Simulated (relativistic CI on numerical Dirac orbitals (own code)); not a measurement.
# Level scheme of Sg VI

Computed by Dirac-Coulomb-Breit CI, separate exchange-only KLI orbitals for each configuration, model QED, valence Slater integrals scaled by 0.85, P86 correlation energy added to each configuration (own radial code, finite nucleus).

CI space (outside the closed core [Xe] 4f14 5d10): 5f¹⁴6s²6p⁶6d, 5f¹⁴6s²6p⁶7s, 5f¹⁴6s²6p⁶7p, 5f¹⁴6s²6p⁶6f, 5f¹⁴6s²6p⁶6g, 5f¹⁴6s²6p⁶8s, 5f¹⁴6s²6p⁶7d, 5f¹⁴6s²6p⁵6d², 5f¹⁴6s²6p⁶8p, 5f¹³6s²6p⁶6d², 5f¹³6s²6p⁶6d7s, 5f¹⁴6s²6p⁶7f, 5f¹⁴6s²6p⁶9s, 5f¹⁴6s²6p⁶8d, 5f¹⁴6s²6p⁶9p, 5f¹⁴6s²6p⁵6d6f, 5f¹³6s²6p⁶6d7p, 5f¹⁴6s²6p⁵6d7s, 5f¹⁴6s²6p⁵6d6g, 5f¹³6s²6p⁶6d6f, 5f¹⁴6s²6p⁵6d7p, 5f¹³6s²6p⁶6d8s, 5f¹⁴6s6p⁶6d², 5f¹³6s²6p⁶6d7d. Double excitations out of closed p, d and f shells are left out; levels of such configurations are missing from the list, as are those of other unlisted configurations, and high levels can miss mixing partners.

The lowest level is 5f¹⁴6s²6p⁶6d ²D3/2, with 99 % of that term; Hund's rules for 5f¹⁴6s²6p⁶6d give ²D with J = 3/2, in agreement.

```tsv
No.	Configuration	Term	J	E (eV)	%	Next component (%)
1	5f¹⁴6s²6p⁶6d	²D	3/2	0.0000	99	
2	5f¹⁴6s²6p⁶6d	²D	5/2	1.8727	100	
3	5f¹⁴6s²6p⁶7s	²S	1/2	4.7844	99	
4	5f¹⁴6s²6p⁶7p	²P°	1/2	13.3490	98	1 5f¹⁴6s²6p⁵6d7s ²P°
5	5f¹⁴6s²6p⁶7p	²P°	3/2	18.6206	99	
6	5f¹⁴6s²6p⁶6f	²F°	5/2	28.8127	96	2 5f¹³6s²6p⁶6d² ²F°
7	5f¹⁴6s²6p⁶6f	²F°	7/2	28.9571	96	2 5f¹³6s²6p⁶6d² ²F°
8	5f¹⁴6s²6p⁶7d	²D	3/2	29.1421	100	
9	5f¹⁴6s²6p⁶8s	²S	1/2	29.6339	100	
10	5f¹³6d²(3F)	⁴F°	7/2	29.6369	34	30 ²F°
11	5f¹³6d²(3F)	⁴D°	5/2	29.7400	36	25 ⁴F°
12	5f¹³6d²(3F)	⁴P°	3/2	29.7983	38	27 ⁴D°
13	5f¹⁴6s²6p⁶7d	²D	5/2	29.8030	100	
14	5f¹³6d²(3F)	²I°	11/2	30.1521	42	30 ⁴I°
15	5f¹³6d²(3F)	⁴H°	9/2	30.2509	28	25 ²G°
16	5f¹³6d²(3P)	⁴F°	9/2	31.2957	74	14 ⁴G°
17	5f¹³6d²(3F)	⁴P°	1/2	31.4072	34	27 ²P°
18	5f¹³6d²(3F)	⁴P°	5/2	31.5538	34	19 ²F°
19	5f¹³6d²(3F)	⁴D°	7/2	31.6435	44	21 ²G°
20	5f¹³6d²(3F)	⁴S°	3/2	31.7171	25	20 ²D°
21	5f¹³6d²(3F)	⁴I°	13/2	31.7327	65	23 ²I°
22	5f¹³6d²(3P)	⁴F°	7/2	31.8755	27	20 ²F°
23	5f¹³6d²(3F)	⁴H°	11/2	31.9493	51	26 ⁴G°
24	5f¹³6d²(3P)	²G°	7/2	32.3246	32	30 ²F°
25	5f¹³6d²(1G)	²P°	3/2	32.3328	35	29 ²D°
26	5f¹³6d²(3F)	²H°	9/2	32.3604	30	21 ²G°
27	5f¹³6d²(1G)	²K°	15/2	32.3797	52	48 ⁴I°
28	5f¹³6d²(1G)	²P°	1/2	32.3914	46	24 ⁴D°
29	5f¹³6d²(1D)	²D°	5/2	32.4445	43	19 ⁴F°
30	5f¹³6d²(3P)	⁴G°	11/2	32.4710	38	38 ²H°
31	5f¹³6d²(3P)	²F°	5/2	32.8353	46	28 ²D°
32	5f¹³6d²(3F)	⁴H°	13/2	33.0689	63	31 ²I°
33	5f¹⁴6s²6p⁶8p	²P°	1/2	33.1243	71	11 5f¹³6s²6p⁶6d² ⁴D°
34	5f¹³6d²(1D)	²P°	3/2	33.1556	47	26 ²D°
35	5f¹³6d²(1D)	²F°	7/2	33.3015	36	25 ⁴D°
36	5f¹³6d²(3F)	⁴F°	9/2	33.3016	47	32 ²G°
37	5f¹³6d²(1D)	²D°	5/2	33.3876	34	26 ⁴D°
38	5f¹³6d²(1D)	²G°	9/2	33.4232	39	31 ⁴G°
39	5f¹³6d²(3P)	²G°	7/2	33.5218	29	18 ⁴H°
40	5f¹³6d²(3F)	²P°	1/2	33.5828	38	22 ²S°
41	5f¹³6d²(1D)	²H°	11/2	33.6317	51	37 ⁴G°
42	6p⁵6d²(3F)	⁴D°	3/2	33.6682	46	17 ⁴F°
43	5f¹³6d²(3F)	⁴I°	9/2	33.6863	62	28 ²H°
44	5f¹³6d²(3F)	²G°	7/2	33.7784	45	24 ⁴H°
45	6p⁵6d²(3F)	⁴D°	1/2	33.8642	79	6 ²P°
46	5f¹³6d²(3F)	⁴I°	15/2	33.9778	52	48 ²K°
47	5f¹³6d²(3F)	²F°	5/2	34.0502	49	12 ⁴P°
48	5f¹³6d²(3F)	²P°	1/2	34.0923	57	20 ²S°
49	5f¹³6d²(1G)	²D°	3/2	34.2039	44	21 ⁴S°
50	5f¹³6d²(1G)	²G°	9/2	34.2901	57	13 ⁴G°
51	5f¹³6d²(1D)	²F°	5/2	34.3333	25	14 ²D°
52	5f¹³6d²(3F)	²D°	3/2	34.4600	56	16 ⁴F°
53	5f¹³6d²(3P)	⁴F°	7/2	34.4960	27	23 ⁴D°
54	5f¹³6d²(1G)	²H°	11/2	34.5482	43	39 ⁴G°
55	5f¹³6d²(1G)	²F°	7/2	34.7152	43	22 ²G°
56	5f¹³6d²(3F)	⁴G°	5/2	34.7607	31	16 5f¹⁴6s²6p⁵6d² ⁴D°
57	5f¹³6d²(1G)	²I°	13/2	34.8511	62	19 ²K°
58	5f¹³6s²6p⁶6d7s	⁴P°	5/2	34.9765	20	17 5f¹³6s²6p⁶6d² ²F°
59	5f¹³6d²(3F)	²P°	3/2	35.0116	27	23 ⁴F°
60	5f¹³6d²(1G)	²G°	9/2	35.1802	42	21 ⁴F°
61	6p⁵6d²(3F)	⁴G°	7/2	35.2515	28	19 ²G°
62	5f¹³6d²(3F)	⁴P°	1/2	35.2611	27	26 ⁴D°
63	5f¹⁴6s²6p⁶8p	²P°	3/2	35.2660	88	3 5f¹³6s²6p⁶6d² ²D°
64	5f¹³6s²6p⁶6d7s	⁴P°	5/2	35.3379	32	19 5f¹³6s²6p⁶6d² ²F°
65	5f¹³6d²(3P)	²D°	3/2	35.3640	25	17 ⁴F°
66	5f¹³6d²(3F)	⁴I°	11/2	35.3677	47	27 ²I°
67	5f¹³6d²(1G)	²H°	11/2	35.5144	42	23 ⁴G°
68	5f¹⁴6s²6p⁵6d²	²F°	5/2	35.5305	18	16 5f¹³6s²6p⁶6d² ⁴F°
69	5f¹³6d²(3P)	⁴G°	5/2	35.6054	29	25 ²D°
70	5f¹³6d²(3F)	²G°	9/2	35.6493	40	39 ⁴H°
```

Energies count from the lowest computed level; ° marks odd parity. Percentages are summed over parent terms; the parents shown are those of the largest component, closed shells are left out there.

The mean weight of the leading LS term, summed over parents, in these 70 levels is 51 %, and that of the leading jj configuration (from the same eigenvectors) 76 %, so jj coupling describes them better and the LS labels are nominal.

At this charge configurations can still be misplaced by up to about 7 % of their energy. Levels and lines within the n = 5 or 6 shells can be off by up to 10 % or somewhat more, and those that change n by about 2 %, since core polarisation is missing. Levels that differ in their count of f electrons can be misplaced by several ten thousand cm⁻¹, since the correlation energy of f electrons is missing or only estimated; rates across such gaps can be off by orders of magnitude.

LS names give the leading component of a level, which can be under half, so a name can repeat, a term be missing and a line seem to break the LS rules.

The run behind this took 4.3 s of wall time on one thread of Arm Neoverse V1. The host was shared with other jobs, which can slow a run.
